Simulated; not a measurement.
Reactions of CH$_{4}$BrFSi, SMILES `FC[SiH2]Br`.

Program: an electronic-structure code. Geometries: PBE0-D4/def2-TZVP. ΔE: electronic, gas phase. CCSD(T)/CBS adds triple-zeta CCSD(T) − MP2 to the extrapolated MP2 energy (def2 sets, frozen cores). This one scheme is used for every species. DFT in def2-TZVPP. Elements past krypton have def2 core potentials. For Br, Sb, Se outer-core shells are correlated without core-valence functions, which leaves a few kJ/mol of doubt a bond. Scalar relativity is left out up to krypton. Each species was taken in one conformer, which may not be the lowest.

```tsv
reaction	ωB97M-V (kJ/mol)	CCSD(T)/CBS(def2) (kJ/mol)
`FC[SiH2]Br` + SiH₄ → `FC[SiH2][SiH3]` + HBr	100	97
`FC[SiH2]Br` + H₂ → `C[SiH2]Br` + H–F	-134	-144
`FC[SiH2]Br` + `C[SiH3]` → `[SiH3]C[SiH2]Br` + `CF`	-25	-29
`FC[SiH2]Br` + `[OH][AlH2]` → `[AlH2][O][SiH2]Br` + `CF`	-138	-142
`FC[SiH2]Br` + `[OH][SbH2]` → `FC[SiH3]` + `[OH][SbH][Br]`	-3	-6
`FC[SiH2]Br` + `OC[SeH]` → `OC[Se]CF` + `[SiH3]Br`	13	11
`FC[SiH2]Br` + `[NH2][AlH2]` → `[AlH2][NH][SiH2]Br` + `CF`	-84	-88
`FC[SiH2]Br` + `OC(O)Br` → `Br[SiH2]Br` + `OC(O)CF`	-139	-143
`FC[SiH2]Br` + `CBr` → `BrC[SiH2]Br` + `CF`	-17	-21
`FC[SiH2]Br` → `CF` + `[SiH]Br`	170	174
```

Largest T1 diagnostic: 0.014, for `[OH][SbH2]`.

Wall times of runs on species here (2 to 11 atoms): PBE0-D4/def2-TZVPP single point (26 runs), 0.05 to 4 s each; PBE0-D4/def2-TZVP vibrational analysis (20 runs), 0.15 s to 2.5 min each. They ran on 2 to 4 threads of various AMD EPYC, Arm Neoverse and Intel Xeon processors (where recorded). Some hosts were shared, so the times are rough. The program was a development build.
